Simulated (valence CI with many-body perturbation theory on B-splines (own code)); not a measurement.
Rg97+: electric-dipole lines

Level of theory: relativistic CI+MBPT: four valence electrons over a frozen Dirac-Fock core [Ne], a basis of 11 s, 11 p, 10 d, 8 f, 5 g, 2 h functions for each j, with the one-electron correlation potential Σ1, the two-electron term Σ2, the three-electron term Σ3, Breit, model QED; selected CI, second order for the rest, scaled by the run's own slope (own B-spline code, finite nucleus).

The last digits are not significant, and no measured levels were compared; by estimate large intervals hold to a few tenths of a per cent, small ones and those within an open d or f shell to about a per cent. Among the levels kept, up to 900 cm⁻¹ of a level comes from second order outside the variational space, and about a tenth of that is noise between levels of different J, which matters for small intervals. The start configuration was taken from a lighter ion of the sequence.

Lines 51 to 100 of 535 in falling wavelength, among levels below 10020 eV, chosen from the strongest by gf and those to the six lowest levels. Wavelengths and rates use the calculated energies. Electric multipoles are in the length gauge, E1 and E2 with the static RPA response of the core. Weak lines are less certain than strong ones. Lines between different terms over intervals too small for the method are left out, as are lines whose strength nearly cancels. Where a level lies close to another of its J and parity, the split of strength between their lines is uncertain. The highest levels of a list are the least certain.

Levels are named by their leading jj configuration (3d3/2^4 stands for four electrons in 3d with j = 3/2), which in mixed levels can hold well under half, so a name can repeat and another be missing. Letters in brackets count levels of one name in rising energy.

| λ vac (Å) | Upper | Lower | A (s⁻¹) | S (a.u.) with core polarisation | S without |
| --- | --- | --- | --- | --- | --- |
| 13.95 | (3s 3p1/2 3d5/2^2) J=4 [a] | (3s 3p1/2 3p3/2 3d5/2) J=3 [b] | 3.72e+11 | 4.49e-03 | 4.52e-03 |
| 13.91 | (3s 3p1/2 3d5/2^2) J=3 [a] | (3s 3p1/2 3p3/2 3d5/2) J=2 [c] | 6.13e+11 | 5.69e-03 | 5.74e-03 |
| 13.91 | (3s 3p1/2 3d5/2^2) J=5 | (3s 3p1/2 3p3/2 3d5/2) J=4 [c] | 1.65e+12 | 2.41e-02 | 2.43e-02 |
| 13.89 | (3s 3p1/2 3d3/2 3d5/2) J=3 [b] | (3s 3p1/2 3p3/2 3d3/2) J=3 [b] | 5.14e+11 | 4.76e-03 | 4.80e-03 |
| 13.87 | (3s 3p1/2 3d5/2^2) J=4 [b] | (3s 3p1/2 3p3/2 3d5/2) J=3 [d] | 2.13e+12 | 2.53e-02 | 2.55e-02 |
| 13.84 | (3s^2 3d5/2^2) J=2 | (3s^2 3p3/2 3d5/2) J=1 | 1.66e+12 | 1.09e-02 | 1.10e-02 |
| 13.83 | (3s 3p1/2 3d5/2^2) J=3 [b] | (3s 3p1/2 3p3/2 3d5/2) J=3 [d] | 1.02e+12 | 9.37e-03 | 9.45e-03 |
| 13.83 | (3s 3p3/2^2 3d5/2) J=1 [a] | (3s 3p3/2^3) J=2 | 1.78e+12 | 6.95e-03 | 7.01e-03 |
| 13.81 | (3s^2 3d5/2^2) J=4 | (3s^2 3p3/2 3d5/2) J=3 | 4.44e+12 | 5.19e-02 | 5.23e-02 |
| 13.79 | (3s 3p1/2 3d3/2 3d5/2) J=4 [c] | (3s 3p1/2 3p3/2 3d3/2) J=3 [b] | 1.28e+12 | 1.49e-02 | 1.50e-02 |
| 13.79 | (3s 3p1/2 3p3/2 3d5/2) J=2 [b] | (3s 3p1/2 3p3/2^2) J=2 [b] | 9.00e+11 | 5.83e-03 | 5.87e-03 |
| 13.79 | (3s 3p3/2^2 3d5/2) J=3 [a] | (3s 3p3/2^3) J=2 | 1.06e+12 | 9.59e-03 | 9.67e-03 |
| 13.79 | (3s 3p1/2 3d5/2^2) J=3 [b] | (3s 3p1/2 3p3/2 3d5/2) J=2 [c] | 1.51e+12 | 1.37e-02 | 1.38e-02 |
| 13.75 | (3p1/2^2 3d5/2^2) J=2 | (3p1/2^2 3p3/2 3d5/2) J=1 | 9.87e+11 | 6.33e-03 | 6.38e-03 |
| 13.71 | (3s 3p1/2 3d5/2^2) J=2 [b] | (3s 3p1/2 3p3/2 3d5/2) J=1 [c] | 9.27e+11 | 5.90e-03 | 5.94e-03 |
| 13.70 | (3s 3p1/2 3d3/2 3d5/2) J=1 [b] | (3s 3p1/2 3p3/2 3d3/2) J=1 [b] | 1.12e+12 | 4.26e-03 | 4.29e-03 |
| 13.70 | (3p1/2^2 3d3/2 3d5/2) J=4 | (3p1/2^2 3p3/2 3d3/2) J=3 | 1.81e+12 | 2.07e-02 | 2.09e-02 |
| 13.69 | (3s 3p1/2 3d5/2^2) J=4 [a] | (3s 3p1/2 3p3/2 3d5/2) J=3 [a] | 3.55e+12 | 4.05e-02 | 4.08e-02 |
| 13.69 | (3s 3p1/2 3d5/2^2) J=1 [a] | (3s 3p1/2 3p3/2 3d5/2) J=1 [c] | 1.11e+12 | 4.20e-03 | 4.24e-03 |
| 13.68 | (3p1/2^2 3d5/2^2) J=4 | (3p1/2^2 3p3/2 3d5/2) J=3 | 2.45e+12 | 2.79e-02 | 2.81e-02 |
| 13.67 | (3s 3p1/2 3d3/2 3d5/2) J=2 [d] | (3s 3p1/2 3p3/2 3d3/2) J=1 [d] | 1.44e+12 | 9.10e-03 | 9.17e-03 |
| 13.67 | (3s 3p1/2 3p3/2 3d5/2) J=3 [c] | (3s 3p1/2 3p3/2^2) J=2 [b] | 6.22e+11 | 5.48e-03 | 5.53e-03 |
| 13.67 | (3s^2 3d3/2 3d5/2) J=3 | (3s^2 3p3/2 3d3/2) J=2 | 2.90e+12 | 2.56e-02 | 2.58e-02 |
| 13.66 | (3s^2 3p3/2 3d5/2) J=2 | (3s^2 3p3/2^2) J=2 | 2.05e+12 | 1.29e-02 | 1.30e-02 |
| 13.66 | (3s 3p1/2 3d5/2^2) J=2 [a] | (3s 3p1/2 3p3/2 3d5/2) J=1 [a] | 9.26e+11 | 5.83e-03 | 5.87e-03 |
| 13.64 | (3s 3p1/2 3d5/2^2) J=5 | (3s 3p1/2 3p3/2 3d5/2) J=4 [b] | 2.12e+12 | 2.93e-02 | 2.95e-02 |
| 13.63 | (3s 3p1/2 3d3/2 3d5/2) J=3 [a] | (3s 3p1/2 3p3/2 3d3/2) J=3 [a] | 5.00e+11 | 4.37e-03 | 4.40e-03 |
| 13.62 | (3p1/2^2 3d3/2 3d5/2) J=3 | (3p1/2^2 3p3/2 3d3/2) J=2 | 1.20e+12 | 1.05e-02 | 1.05e-02 |
| 13.61 | (3s 3p1/2 3d3/2 3d5/2) J=3 [b] | (3s 3p1/2 3p3/2 3d3/2) J=2 [c] | 1.34e+12 | 1.17e-02 | 1.17e-02 |
| 13.60 | (3s 3p3/2^2 3d5/2) J=1 [b] | (3s 3p3/2^3) J=1 | 3.61e+12 | 1.34e-02 | 1.36e-02 |
| 13.57 | (3s^2 3p1/2 3d5/2) J=2 | (3s^2 3p1/2 3p3/2) J=2 | 3.80e+11 | 2.34e-03 | 2.36e-03 |
| 13.56 | (3s 3p1/2^2 3d5/2) J=2 | (3s^2 3p1/2 3d3/2) J=2 | 4.64e+09 | 2.86e-05 | 2.87e-05 |
| 13.56 | (3p1/2^2 3p3/2 3d5/2) J=2 | (3s 3p1/2 3p3/2 3d3/2) J=2 [b] | 1.37e+12 | 8.42e-03 | 8.49e-03 |
| 13.54 | (3s 3p1/2 3p3/2 3d5/2) J=3 [b] | (3s 3p1/2 3p3/2^2) J=3 | 2.15e+12 | 1.85e-02 | 1.86e-02 |
| 13.53 | (3s 3p1/2 3d3/2 3d5/2) J=3 [d] | (3s 3p1/2 3p3/2 3d3/2) J=2 [e] | 1.63e+12 | 1.40e-02 | 1.41e-02 |
| 13.53 | (3s^2 3d5/2^2) J=2 | (3s^2 3p3/2 3d5/2) J=3 | 8.40e+11 | 5.14e-03 | 5.18e-03 |
| 13.52 | (3s 3p1/2 3p3/2 3d5/2) J=2 [a] | (3s 3p1/2 3p3/2^2) J=2 [a] | 2.00e+12 | 1.22e-02 | 1.23e-02 |
| 13.51 | (3s 3p1/2 3d3/2 3d5/2) J=3 [c] | (3s 3p1/2 3p3/2 3d3/2) J=2 [d] | 2.96e+12 | 2.53e-02 | 2.55e-02 |
| 13.51 | (3s 3p1/2 3d3/2 3d5/2) J=4 [a] | (3s 3p1/2 3p3/2 3d3/2) J=3 [a] | 1.18e+12 | 1.29e-02 | 1.30e-02 |
| 13.49 | (3s^2 3p1/2 3d5/2) J=3 | (3s^2 3p1/2 3p3/2) J=2 | 2.86e+12 | 2.43e-02 | 2.44e-02 |
| 13.48 | (3s 3p1/2^2 3d5/2) J=2 | (3s 3p1/2^2 3p3/2) J=1 | 1.95e+12 | 1.18e-02 | 1.19e-02 |
| 13.46 | (3p1/2^2 3d3/2 3d5/2) J=2 | (3p1/2^2 3p3/2 3d3/2) J=1 | 1.45e+12 | 8.72e-03 | 8.79e-03 |
| 13.46 | (3s^2 3d3/2 3d5/2) J=2 | (3s^2 3p3/2 3d3/2) J=2 | 1.19e+12 | 7.18e-03 | 7.24e-03 |
| 13.46 | (3s 3p1/2 3d5/2^2) J=1 [b] | (3s 3p1/2 3p3/2 3d5/2) J=2 [d] | 2.04e+12 | 7.37e-03 | 7.43e-03 |
| 13.46 | (3s 3p1/2 3d5/2^2) J=4 [b] | (3s 3p1/2 3p3/2 3d5/2) J=4 [c] | 1.16e+12 | 1.25e-02 | 1.26e-02 |
| 13.45 | (3s 3p1/2 3d3/2 3d5/2) J=1 [c] | (3s^2 3d3/2^2) J=0 [a] | 1.13e+12 | 4.08e-03 | 4.11e-03 |
| 13.43 | (3s 3p1/2 3p3/2 3d5/2) J=2 [d] | (3s 3p1/2 3p3/2^2) J=1 [b] | 3.55e+12 | 2.13e-02 | 2.14e-02 |
| 13.43 | (3s^2 3p3/2 3d5/2) J=1 | (3s^2 3p3/2^2) J=0 | 3.14e+12 | 1.13e-02 | 1.13e-02 |
| 13.43 | (3s 3p1/2 3d3/2 3d5/2) J=2 [b] | (3s 3p1/2 3p3/2 3d3/2) J=2 [c] | 1.43e+12 | 8.55e-03 | 8.62e-03 |
| 13.42 | (3s 3p1/2 3d5/2^2) J=4 [b] | (3s 3p1/2 3p3/2 3d5/2) J=3 [c] | 6.26e+11 | 6.72e-03 | 6.77e-03 |

Time and hardware: the calculation behind this took 2.9 min of wall time on one thread of Intel Xeon Platinum 8259CL (Skylake/Cascade Lake). The host was shared with other jobs.
